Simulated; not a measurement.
Results of a calculation; reference values are marked as such.
The nobelium ion No59+, configuration [Kr] 4d7.

Level of theory: scalar-relativistic Kohn-Sham, PBEsol, spin-polarised, spherical densities, finite nucleus; open shells are filled with parallel spins first (spin-orbit coupling, left out, can overturn this in heavy ions); Fermi nuclear charge, rms radius 5.9 fm (estimated from 0.836 A^(1/3) + 0.57 fm) (a radial shooting solver on a logarithmic mesh with Libxc functionals).

Energy parts (hartree):
total: -33819.2976
kinetic: 42397.6128
electron-nucleus: -82151.7836
Hartree: 6359.7077
exchange-correlation: -424.8344

Orbitals (lengths in bohr, moments of r in powers of bohr; <r^-3> diverges for s and p1/2; r(max) is where P^2 peaks):
orbital  occ.  eigenvalue (hartree)  <r^-3>      <r>    r(max)       <r^4>
1s up       1             -5629.582       -  0.01162  0.006636   1.107e-07
1s down     1             -5629.577       -  0.01162  0.006636   1.107e-07
2s up       1             -1194.292       -  0.04870   0.04085  0.00001430
2s down     1             -1194.111       -  0.04869   0.04085  0.00001430
2p up       3             -975.5992   74730  0.04690   0.03613  0.00001469
2p down     3             -975.4354   74740  0.04690   0.03612  0.00001469
3s up       1             -397.6957       -   0.1251    0.1162   0.0004840
3s down     1             -397.5909       -   0.1251    0.1162   0.0004835
3p up       3             -337.8745   19380   0.1312    0.1214   0.0006198
3p down     3             -337.7601   19380   0.1312    0.1214   0.0006187
3d up       5             -295.1272    1937   0.1198   0.09962   0.0004754
3d down     5             -294.9643    1937   0.1198   0.09966   0.0004748
4s up       1             -181.3533       -   0.2534    0.2488    0.007291
4s down     1             -180.9422       -   0.2534    0.2487    0.007297
4p up       3             -159.8603    6535   0.2706    0.2667    0.009700
4p down     3             -159.4578    6527   0.2707    0.2666    0.009719
4d up       5             -142.9314   646.5   0.2698    0.2629     0.01012
4d down     2             -142.5249   646.1   0.2700    0.2629     0.01015
5s up       0             -102.6888       -   0.4374    0.4490     0.06128
5s down     0             -102.4895       -   0.4380    0.4496     0.06157
5p up       0             -93.08876    2856   0.4662    0.4816     0.08002
5p down     0             -92.91298    2846   0.4668    0.4822     0.08042

The highest occupied level is 4d down at -3878.3 eV. Summed over all electrons, <r^2> = 1.571 bohr^2, which gives a Langevin (diamagnetic) susceptibility term of -1.24 x 10^-6 cm^3/mol. The density falls to 0.001 e/bohr^3 at r = 0.77 bohr. Spin moment in Bohr magnetons: 3. The electron density at the nucleus is 1.633e+07 e/bohr^3 (large components only). The spin density at the nucleus is -208.8 e/bohr^3 (1s -27.3, 2s -205.3, 3s 20.6, 4s 3.3).

The calculation behind this took 0.22 s (wall time) on one thread (processor not recorded).
